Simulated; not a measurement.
Species: Ac69+. Configuration: [Ar] 3d2. Calculated with a radial shooting solver on a logarithmic mesh with Libxc functionals: non-relativistic Kohn-Sham, TPSS, spin-polarised, spherical densities, point nucleus; open shells are filled with parallel spins first (spin-orbit coupling, left out, can overturn this in heavy ions); meta-GGA in the generalised Kohn-Sham scheme; relativity is left out, which matters for an element this heavy.

Unscreened Slater integrals over Kohn-Sham orbitals (cm^-1). They are taken over the spin-up orbitals.

integral     value
F0(3d,3d)  1465400
F2(3d,3d)   764710
F4(3d,3d)   496470
F0(3d,3p)  1329000
F2(3d,3p)   632460
G1(3d,3p)   636820
G3(3d,3p)   436770
F0(3d,3s)  1279300
G2(3d,3s)   445600
F0(3d,2p)  1835500
F2(3d,2p)   596590
G1(3d,2p)   577410
G3(3d,2p)   334940
F0(3p,3p)  1250500
F2(3p,3p)   629590
F0(3p,3s)  1209500
G1(3p,3s)   765370
F0(3p,2p)  1645900
F2(3p,2p)   431040
G0(3p,2p)   167340
G2(3p,2p)   187500
F0(3s,3s)  1176700
F0(3s,2p)  1541400
G1(3s,2p)   161160
F0(2p,2p)  3349700
F2(2p,2p)  1609800

Derived for the open shells (J is the average intra-shell exchange parameter used in DFT+U). 3d: Racah B = F2/49 - 5 F4/441 = 9977 cm^-1, C = 35 F4/441 = 39400 cm^-1, C/B = 3.95, F4/F2 = 0.649, J = (F2 + F4)/14 = 90080 cm^-1.

Time and hardware: the calculation behind this took 0.1 s of wall time on one thread (processor not recorded).
